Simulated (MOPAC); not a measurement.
A run for MOPAC: AM1 on Al2Br2H4 (SMILES [AlH2][Br].[AlH2][Br]), a point of a bond scan (R = 1.410 Å).

```
AM1 1SCF PRECISE CHARGE=0 THREADS=1
Al2Br2H4

Al     1.71222689 1     0.01315889 1    -0.00901297 1
Al    -1.71220507 1    -0.01328194 1    -0.01235774 1
Br    -0.01387739 1     1.79798504 1    -0.00539268 1
H      2.34795026 1     0.02531801 1     1.24910965 1
H      2.39371034 1     0.01028497 1    -1.41938263 1
Br     0.01386723 1    -1.79792776 1     0.01534077 1
H     -2.42141804 1    -0.01070176 1     1.38417364 1
H     -2.39080664 1    -0.02665738 1    -1.42405585 1
```

Program output:

```
*******************************************************************************
 **                                                                           **
 **                              MOPAC v23.2.5                                **
 **                                                                           **
 *******************************************************************************
 ** MOPAC's Digital Object Identifier: https://doi.org/10.5281/zenodo.6511958 **
 **                                                                           **
 ** Please cite the open-source release paper for use of this MOPAC version:  **
 ** J. E. Moussa and J. J. P. Stewart (2026)                                  **
 ** MOPAC: An open-source semiempirical molecular orbital program             **
 ** J. Open Source Softw., 11(119), 8025, https://doi.org/10.21105/joss.08025 **
 *******************************************************************************

                              AM1 CALCULATION RESULTS

 *******************************************************************************
 *  AM1        - The AM1 Hamiltonian to be used
 *
 *
 *
 *                 CHARGE ON SYSTEM = 0
 *
 *
 *
 *  PRECISE    - TIGHTER CRITERIA TO BE USED
 *  1SCF       - DO 1 SCF AND THEN STOP
 *  THREADS=1  - MULTI-THREADING NOT USED
 *  T=         - A TIME OF 172800.0 SECONDS REQUESTED
 *  DUMP=N     - RESTART FILE WRITTEN EVERY 7200.0 SECONDS REQUESTED
 *******************************************************************************
AM1 1SCF PRECISE CHARGE=0 THREADS=1
 Al2Br2H4

   ATOM   CHEMICAL          X               Y               Z
  NUMBER   SYMBOL      (ANGSTROMS)     (ANGSTROMS)     (ANGSTROMS)

     1      Al          1.71222689  *   0.01315889  *  -0.00901297  *
     2      Al         -1.71220507  *  -0.01328194  *  -0.01235774  *
     3      Br         -0.01387739  *   1.79798504  *  -0.00539268  *
     4       H          2.34795026  *   0.02531801  *   1.24910965  *
     5       H          2.39371034  *   0.01028497  *  -1.41938263  *
     6      Br          0.01386723  *  -1.79792776  *   0.01534077  *
     7       H         -2.42141804  *  -0.01070176  *   1.38417364  *
     8       H         -2.39080664  *  -0.02665738  *  -1.42405585  *



          CARTESIAN COORDINATES

    NO.       ATOM           X           Y           Z

     1        Al          1.7122      0.0132     -0.0090
     2        Al         -1.7122     -0.0133     -0.0124
     3        Br         -0.0139      1.7980     -0.0054
     4         H          2.3480      0.0253      1.2491
     5         H          2.3937      0.0103     -1.4194
     6        Br          0.0139     -1.7979      0.0153
     7         H         -2.4214     -0.0107      1.3842
     8         H         -2.3908     -0.0267     -1.4241

  H: (AM1): M.J.S. DEWAR ET AL, J. AM. CHEM. SOC. 107 3902-3909 (1985)
 Al: (AM1): M. J. S. Dewar, A. J. Holder, Organometallics, 9, 508-511 (1990).
 Br: (AM1): M.J.S. DEWAR AND E. G. ZOEBISCH, THEOCHEM, 180, 1 (1988).

           Empirical Formula: H4 Al2 Br2  =     8 atoms



      MOLECULAR POINT GROUP   :   D2h


      RHF CALCULATION, NO. OF DOUBLY OCCUPIED LEVELS = 12


 -------------------------------------------------------------------------------
 AM1 1SCF PRECISE CHARGE=0 THREADS=1
 Al2Br2H4



     1SCF WAS SPECIFIED, SO BFGS WAS NOT USED
     SCF FIELD WAS ACHIEVED


                              AM1 CALCULATION
                                                       MOPAC v23.2.5 Linux




          FINAL HEAT OF FORMATION =       -101.85252 KCAL/MOL =    -426.15092 KJ/MOL


          COSMO AREA              =        152.29 SQUARE ANGSTROMS
          COSMO VOLUME            =        155.68 CUBIC ANGSTROMS

          IONIZATION POTENTIAL    =         10.819787 EV
          HOMO LUMO ENERGIES (EV) =        -10.820 -1.870
          NO. OF FILLED LEVELS    =         12
          MOLECULAR WEIGHT        =        217.8027         POINT GROUP:  D2h

          MOLECULAR DIMENSIONS (Angstroms)

            Atom       Atom       Distance
            H     7    H     5     5.57188
            H     8    H     4     4.69469
           Br     3   Br     6     3.59608


          SCF CALCULATIONS        =          1





   ATOM   CHEMICAL          X               Y               Z
  NUMBER   SYMBOL      (ANGSTROMS)     (ANGSTROMS)     (ANGSTROMS)

     1      Al          1.71222689  *   0.01315889  *  -0.00901297  *
     2      Al         -1.71220507  *  -0.01328194  *  -0.01235774  *
     3      Br         -0.01387739  *   1.79798504  *  -0.00539268  *
     4       H          2.34795026  *   0.02531801  *   1.24910965  *
     5       H          2.39371034  *   0.01028497  *  -1.41938263  *
     6      Br          0.01386723  *  -1.79792776  *   0.01534077  *
     7       H         -2.42141804  *  -0.01070176  *   1.38417364  *
     8       H         -2.39080664  *  -0.02665738  *  -1.42405585  *

                             CARTESIAN COORDINATES

   1   Al        1.712226890     0.013158890    -0.009012970
   2   Al       -1.712205070    -0.013281940    -0.012357740
   3   Br       -0.013877390     1.797985040    -0.005392680
   4    H        2.347950260     0.025318010     1.249109650
   5    H        2.393710340     0.010284970    -1.419382630
   6   Br        0.013867230    -1.797927760     0.015340770
   7    H       -2.421418040    -0.010701760     1.384173640
   8    H       -2.390806640    -0.026657380    -1.424055850


           Empirical Formula: H4 Al2 Br2  =     8 atoms



      MOLECULAR POINT GROUP   :   D2h


                  EIGENVALUES
 -32.46688 -31.87488 -16.63343 -16.26721 -13.75377 -13.66530 -12.96404 -12.20560
 -12.02743 -11.87551 -11.58919 -10.81979  -1.86955  -1.58022  -1.27523  -0.70128
   1.10866   1.26083   2.02383   2.19906


              NET ATOMIC CHARGES AND DIPOLE CONTRIBUTIONS

  ATOM NO.   TYPE          CHARGE      No. of ELECS.   s-Pop       p-Pop
    1         Al           0.105050        2.8949     1.07920     1.81575
    2         Al           0.062491        2.9375     1.10237     1.83514
    3         Br          -0.078029        7.0780     1.94890     5.12913
    4          H          -0.022298        1.0223     1.02230
    5          H          -0.000813        1.0008     1.00081
    6         Br          -0.078029        7.0780     1.94890     5.12913
    7          H           0.005794        0.9942     0.99421
    8          H           0.005834        0.9942     0.99417
 DIPOLE           X         Y         Z       TOTAL
 POINT-CHG.    -0.045    -0.001    -0.142     0.149
 HYBRID         0.064     0.001     0.113     0.130
 SUM            0.018    -0.000    -0.029     0.034


          ATOMIC ORBITAL ELECTRON POPULATIONS

     Atom    s        px        py        pz
    1 Al   1.07920   0.54876   0.36801   0.89898
    2 Al   1.10237   0.55594   0.37045   0.90875
    3 Br   1.94890   1.54029   1.59941   1.98943
    4  H   1.02230
    5  H   1.00081
    6 Br   1.94890   1.54023   1.59956   1.98934
    7  H   0.99421
    8  H   0.99417

 **********************
 *                    *
 * JOB ENDED NORMALLY *
 *                    *
 **********************




 == MOPAC DONE ==
```

The run finished.

Cost: about 0.020 core-seconds (a rough figure).
